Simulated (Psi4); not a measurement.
Psi4 was given this input:
```
memory 2 GB

molecule {
0 2
C    -0.00592064    0.06255727    0.04919876
C     0.05276925    0.74146840    1.29776337
C    -0.04143606   -0.73565075    1.32173897
C     0.71684363    0.01914460   -1.25871358
C    -0.78709602    0.06699964   -1.21998696
H     0.71989492    1.44391333    1.74538562
H    -0.98300469   -1.19090749    1.60534724
H     0.81949464   -1.32985821    1.61492175
H     1.19255360   -0.91053662   -1.53692256
H     1.25302117    0.90112219   -1.57731201
H    -1.33584518   -0.82610055   -1.48128458
H    -1.27707539    0.98525249   -1.51013864
}

set {
  basis 3-21g
  reference uhf
}

energy('mp2.5')
print_variables()
```

Q: What does this run give for the nuclear repulsion energy, MP2 correlation energy, SCF-reference <S^2>, number of basis functions?

A: 
- nuclear repulsion energy: 162.1801 Eh
- MP2 correlation energy: -0.4317 Eh
- SCF-reference <S^2>: 0.764
- number of basis functions: 59

These values belong to the state on which the SCF converged, which isn't shown to be the lowest.
